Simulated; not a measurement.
C₄H₁₂Al₂Cl₂⁺, that is (Me2Al-mu-Cl)2 with one electron fewer. The state is a doublet with charge 1. Geometry r2SCAN-D4/def2-SVP, that of the neutral singlet; atoms count from 1.

| atom | x (Å) | y (Å) | z (Å) |
| --- | --- | --- | --- |
| Al1 | 1.074 | -0.951 | -0.827 |
| C2 | 0.871 | -0.962 | -2.761 |
| C3 | 2.376 | -1.912 | 0.251 |
| Cl4 | -1.035 | -1.277 | 0.124 |
| Al5 | -1.072 | 0.950 | 0.831 |
| C6 | -0.878 | 0.972 | 2.766 |
| C7 | -2.370 | 1.903 | -0.258 |
| Cl8 | 1.042 | 1.273 | -0.110 |
| H9 | 1.786 | -0.607 | -3.266 |
| H10 | 0.041 | -0.318 | -3.098 |
| H11 | 0.671 | -1.979 | -3.141 |
| H12 | 3.409 | -1.633 | -0.020 |
| H13 | 2.255 | -1.713 | 1.328 |
| H14 | 2.292 | -3.004 | 0.108 |
| H15 | -1.798 | 0.627 | 3.269 |
| H16 | -0.672 | 1.990 | 3.139 |
| H17 | -0.054 | 0.325 | 3.111 |
| H18 | -3.403 | 1.609 | -0.003 |
| H19 | -2.302 | 2.995 | -0.107 |
| H20 | -2.232 | 1.712 | -1.335 |

Question: Estimate the Mulliken populations from the PBE0/def2-TZVP orbitals of the program.

Answer: 
| atom | charge (e) | spin (α − β) |
| --- | --- | --- |
| Al1 | 0.58 | 0.04 |
| C2 | -0.52 | 0.20 |
| C3 | -0.52 | 0.19 |
| Cl4 | -0.16 | 0.06 |
| Al5 | 0.58 | 0.04 |
| C6 | -0.52 | 0.19 |
| C7 | -0.52 | 0.20 |
| Cl8 | -0.16 | 0.06 |
| H9 | 0.19 | 0.00 |
| H10 | 0.18 | 0.00 |
| H11 | 0.19 | 0.00 |
| H12 | 0.19 | 0.00 |
| H13 | 0.18 | 0.00 |
| H14 | 0.19 | 0.00 |
| H15 | 0.19 | 0.00 |
| H16 | 0.19 | 0.00 |
| H17 | 0.18 | 0.00 |
| H18 | 0.19 | 0.00 |
| H19 | 0.19 | 0.00 |
| H20 | 0.18 | 0.00 |
Mulliken values depend strongly on the basis.

Question: Where does the spin sit?

Answer: Summed by element: Al 0.09, C 0.78, Cl 0.11, H 0.02, of 1 unpaired in all. Largest on single atoms: C7 0.20, C2 0.20, C6 0.19.

Question: And the Mayer bond orders between heavy atoms (over 0.3)?

Answer: Al1–C2 0.94 (1.94 Å); Al1–C3 0.94 (1.94 Å); Al1–Cl4 0.63 (2.34 Å); Al1–Cl8 0.63 (2.34 Å); Cl4–Al5 0.63 (2.34 Å); Al5–C6 0.94 (1.94 Å); Al5–C7 0.94 (1.94 Å); Al5–Cl8 0.63 (2.34 Å).
